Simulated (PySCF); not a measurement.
Atom-mapped SMILES (the numbers label the heavy atoms): `[CH2:1]=[CH:2][O:3][SiH2:4][NH:5][CH3:6]`. Each H is labelled by its parent atom. Ha(C1) is cis to O3; Hb(C1) is trans to O3.

Isolated molecule, non-relativistic, one conformer, averaged over atoms made equivalent by symmetry, fast rotation or ring inversion. Structure optimised with PBE0-D3(BJ)/def2-SVP; NMR shieldings at PBE/pcSseg-2/GIAO; PySCF 2.14.

References, each an isolated molecule treated in the same way: TMS for $^{13}$C, $^{1}$H, $^{29}$Si; H2O for $^{17}$O; $^{15}$N against NH3.

| atoms | nucleus | count | δ (ppm) |
| --- | --- | --- | --- |
| Si4 | $^{29}$Si | 1 | ? |
| C6 | $^{13}$C | 1 | 33.7 |
| H(C2) | $^{1}$H | 1 | 6.74 |
| C2 | $^{13}$C | 1 | 156.6 |
| Hb(C1) | $^{1}$H | 1 | 4.22 |
| H(N5) | $^{1}$H | 1 | ? |
| H(Si4) | $^{1}$H | 2 | ? |
| C1 | $^{13}$C | 1 | 97.7 |
| H(C6) | $^{1}$H | 3 | 2.83 |
| N5 | $^{15}$N | 1 | 54.5 |
| O3 | $^{17}$O | 1 | ? |
| Ha(C1) | $^{1}$H | 1 | 4.62 |

Question: Estimate the values marked ?.

Answer: 
- H(Si4): 4.95 ppm, hydrogen on a silicon bonded to N, O
- H(N5): 1.43 ppm, hydrogen on a nitrogen bonded to C, Si; exchangeable; this is the value without hydrogen bonding to other molecules
- O3: 178.5 ppm, oxygen bonded to C, Si
- Si4: -33.0 ppm, silicon bonded to N, O, 2 H

The OH or NH signal is concentration- and solvent-dependent in practice; the value given is the gas-phase one. Shifts are as computed, not scaled to solution data. Of 1313 compounds with measured shifts, 239 miss one by over three times the rms of a fit or turn the order of signals round; such compounds aren't used in these exercises. Experimental scales use liquid or dissolved standards, which lie at an offset from isolated NH3 (liquid NH3: subtract about 20 ppm) and H2O (liquid H2O: subtract about 36 ppm).

Time and hardware: the PBE/pcSseg-2 NMR shielding run behind this (15 atoms in its input) took 68 s of wall time on one thread of Arm Neoverse V2, with a peak memory of 1.2 GiB. The host was shared with other jobs.
